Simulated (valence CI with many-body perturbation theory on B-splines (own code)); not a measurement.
E1 line list for Og¹¹³⁺

Method: configuration interaction combined with many-body perturbation theory (CI+MBPT): three valence electrons over a frozen Dirac-Fock core [He], a basis of 11 s, 11 p, 10 d, 8 f, 5 g, 2 h functions for each j, with the one-electron correlation potential Σ1, the two-electron term Σ2, the three-electron term Σ3, Breit, model QED; selected CI, second order for the rest, scaled by the run's own slope (own B-spline code, finite nucleus).

No measured spectrum was set against this ion. As an estimate, large intervals hold to a few tenths of a per cent, small ones and those within an open d or f shell to about a per cent. The start configuration was taken from a lighter ion of the sequence.

Lines 151 to 200 of 595 in falling wavelength, among levels below 468370 × 10³ cm⁻¹, chosen from the strongest by gf and those to the six lowest levels. Wavelengths and rates use the calculated energies. Electric multipoles are in the length gauge, E1 and E2 with the static RPA response of the core. Weak lines are less certain than strong ones. Lines between different terms over intervals too small for the method are left out, as are lines whose strength nearly cancels. The highest levels of a list are the least certain.

Levels are named by their leading jj configuration (3d3/2^4 stands for four electrons in 3d with j = 3/2), which in mixed levels can hold well under half, so a name can repeat and another be missing. Letters in brackets count levels of one name in rising energy.

| λ vac (Å) | Upper | Lower | A (s⁻¹) | S (a.u.) |
| --- | --- | --- | --- | --- |
| 5.589 | (2s^2 6h9/2) J=9/2 | (2s^2 5g7/2) J=7/2 | 2.77e+14 | 2.39e-01 |
| 5.589 | (2s 2p1/2 6h9/2) J=11/2 | (2s 2p1/2 5g7/2) J=9/2 | 2.77e+14 | 2.86e-01 |
| 5.589 | (2s 2p1/2 6h9/2) J=9/2 [b] | (2s 2p1/2 5g7/2) J=9/2 | 1.37e+13 | 1.18e-02 |
| 5.589 | (2s 2p1/2 6g9/2) J=9/2 [b] | (2s 2p1/2 5f7/2) J=7/2 [b] | 1.78e+14 | 1.53e-01 |
| 5.589 | (2p1/2^2 6g9/2) J=9/2 | (2p1/2^2 5f7/2) J=7/2 | 1.87e+14 | 1.61e-01 |
| 5.589 | (2s 2p1/2 6g9/2) J=7/2 | (2s 2p1/2 5f7/2) J=7/2 [b] | 1.16e+13 | 7.98e-03 |
| 5.588 | (2s 2p1/2 6g9/2) J=9/2 [a] | (2s 2p1/2 5f7/2) J=7/2 [a] | 1.87e+14 | 1.61e-01 |
| 5.587 | (2s^2 6g9/2) J=9/2 | (2s^2 5f7/2) J=7/2 | 1.87e+14 | 1.61e-01 |
| 5.586 | (2s 2p1/2 6g9/2) J=11/2 | (2s 2p1/2 5f7/2) J=9/2 | 1.87e+14 | 1.93e-01 |
| 5.586 | (2s 2p1/2 6g9/2) J=9/2 [b] | (2s 2p1/2 5f7/2) J=9/2 | 9.27e+12 | 7.97e-03 |
| 5.449 | (2s 2p1/2 6g7/2) J=5/2 | (2s 2p1/2 5f5/2) J=3/2 | 1.63e+14 | 7.82e-02 |
| 5.448 | (2p1/2 2p3/2 3d3/2) J=5/2 [b] | (2s 2p1/2 5d5/2) J=3/2 | 2.68e+13 | 1.28e-02 |
| 5.447 | (2s 2p1/2 6g7/2) J=7/2 [b] | (2s 2p1/2 5f5/2) J=5/2 [b] | 1.69e+14 | 1.08e-01 |
| 5.447 | (2s 2p1/2 6g7/2) J=5/2 | (2s 2p1/2 5f5/2) J=5/2 [b] | 2.01e+13 | 9.60e-03 |
| 5.446 | (2p1/2^2 6g7/2) J=7/2 | (2p1/2^2 5f5/2) J=5/2 | 1.84e+14 | 1.17e-01 |
| 5.446 | (2s 2p1/2 6g7/2) J=7/2 [a] | (2s 2p1/2 5f5/2) J=5/2 [a] | 1.84e+14 | 1.17e-01 |
| 5.445 | (2s^2 6g7/2) J=7/2 | (2s^2 5f5/2) J=5/2 | 1.83e+14 | 1.17e-01 |
| 5.443 | (2s 2p1/2 6g7/2) J=9/2 | (2s 2p1/2 5f5/2) J=7/2 | 1.84e+14 | 1.46e-01 |
| 5.443 | (2s 2p1/2 6g7/2) J=7/2 [b] | (2s 2p1/2 5f5/2) J=7/2 | 1.51e+13 | 9.60e-03 |
| 5.439 | (2p1/2^2 6f7/2) J=7/2 | (2p1/2^2 5d5/2) J=5/2 | 1.20e+14 | 7.63e-02 |
| 5.435 | (2s 2p1/2 6f7/2) J=7/2 [b] | (2s 2p1/2 5d5/2) J=5/2 [b] | 1.10e+14 | 6.95e-02 |
| 5.435 | (2s 2p1/2 6f7/2) J=7/2 [a] | (2s 2p1/2 5d5/2) J=5/2 [a] | 1.17e+14 | 7.43e-02 |
| 5.433 | (2s 2p1/2 6f7/2) J=5/2 | (2s 2p1/2 5d5/2) J=3/2 | 7.97e+13 | 3.79e-02 |
| 5.432 | (2s 2p1/2 6f7/2) J=9/2 | (2s 2p1/2 5d5/2) J=7/2 | 1.20e+14 | 9.50e-02 |
| 5.431 | (2s 2p1/2 6f7/2) J=7/2 [b] | (2s 2p1/2 5d5/2) J=7/2 | 9.20e+12 | 5.82e-03 |
| 5.431 | (2s^2 6f7/2) J=7/2 | (2s^2 5d5/2) J=5/2 | 1.19e+14 | 7.55e-02 |
| 5.338 | (2s 2p1/2 6d3/2) J=5/2 | (2s 2p1/2 5p3/2) J=5/2 | 1.21e+13 | 5.44e-03 |
| 5.126 | (2s 2p1/2 6f5/2) J=7/2 | (2s 2p1/2 5d3/2) J=5/2 | 8.75e+13 | 4.65e-02 |
| 5.122 | (2s 2p1/2 6f5/2) J=3/2 | (2s 2p1/2 5d3/2) J=1/2 | 7.82e+13 | 2.07e-02 |
| 5.122 | (2s 2p1/2 6f5/2) J=5/2 [b] | (2s 2p1/2 5d3/2) J=3/2 [b] | 8.47e+13 | 3.37e-02 |
| 5.119 | (2s 2p1/2 6f5/2) J=3/2 | (2s 2p1/2 5d3/2) J=3/2 [b] | 2.49e+13 | 6.60e-03 |
| 5.119 | (2s^2 6f5/2) J=5/2 | (2s^2 5d3/2) J=3/2 | 1.05e+14 | 4.18e-02 |
| 5.117 | (2s 2p1/2 6f5/2) J=5/2 [a] | (2s 2p1/2 5d3/2) J=3/2 [a] | 1.03e+14 | 4.09e-02 |
| 5.116 | (2p1/2^2 6f5/2) J=5/2 | (2p1/2^2 5d3/2) J=3/2 | 1.09e+14 | 4.31e-02 |
| 5.115 | (2s 2p1/2 6f5/2) J=5/2 [b] | (2s 2p1/2 5d3/2) J=5/2 | 1.67e+13 | 6.62e-03 |
| 5.097 | (2p1/2^2 6d5/2) J=5/2 | (2p1/2^2 5p3/2) J=3/2 | 6.52e+13 | 2.56e-02 |
| 5.092 | (2s 2p1/2 6d5/2) J=5/2 [a] | (2s 2p1/2 5p3/2) J=3/2 [a] | 6.14e+13 | 2.40e-02 |
| 5.091 | (2s 2p1/2 6d5/2) J=7/2 | (2s 2p1/2 5p3/2) J=5/2 | 6.49e+13 | 3.38e-02 |
| 5.090 | (2s 2p1/2 6d5/2) J=3/2 | (2s 2p1/2 5p3/2) J=1/2 | 4.70e+13 | 1.22e-02 |
| 5.089 | (2s 2p1/2 6d5/2) J=5/2 [b] | (2s 2p1/2 5p3/2) J=3/2 [b] | 5.16e+13 | 2.01e-02 |
| 5.085 | (2s^2 6d5/2) J=5/2 | (2s^2 5p3/2) J=3/2 | 6.40e+13 | 2.49e-02 |
| 5.047 | (2p1/2 2p3/2 3d3/2) J=7/2 | (2s 2p1/2 5d3/2) J=5/2 | 1.97e+13 | 9.99e-03 |
| 4.545 | (2s 2p1/2 6p1/2) J=3/2 | (2s 2p1/2 5s) J=1/2 [b] | 2.72e+13 | 5.04e-03 |
| 4.537 | (2p1/2^2 6p1/2) J=1/2 | (2p1/2^2 5s) J=1/2 | 6.21e+13 | 5.73e-03 |
| 4.530 | (2s 2p1/2 6p1/2) J=1/2 [a] | (2s 2p1/2 5s) J=1/2 [a] | 6.04e+13 | 5.54e-03 |
| 4.529 | (2s 2p1/2 6p1/2) J=3/2 | (2s 2p1/2 5s) J=3/2 | 3.46e+13 | 6.34e-03 |
| 4.522 | (2s^2 6p1/2) J=1/2 | (2s^2 5s) J=1/2 | 6.19e+13 | 5.65e-03 |
| 4.516 | (2s 2p1/2 6p1/2) J=1/2 [b] | (2s 2p1/2 5s) J=3/2 | 5.35e+13 | 4.87e-03 |
| 3.746 | (2p1/2^2 5p1/2) J=1/2 | (2p1/2^2 4d3/2) J=3/2 | 1.42e+14 | 7.38e-03 |
| 3.745 | (2s 2p1/2 5p1/2) J=1/2 [a] | (2s 2p1/2 4d3/2) J=3/2 [a] | 1.42e+14 | 7.38e-03 |

The calculation behind this took 2 min of wall time on one thread of Arm Neoverse V1. The host was shared with other jobs, which can slow a run.
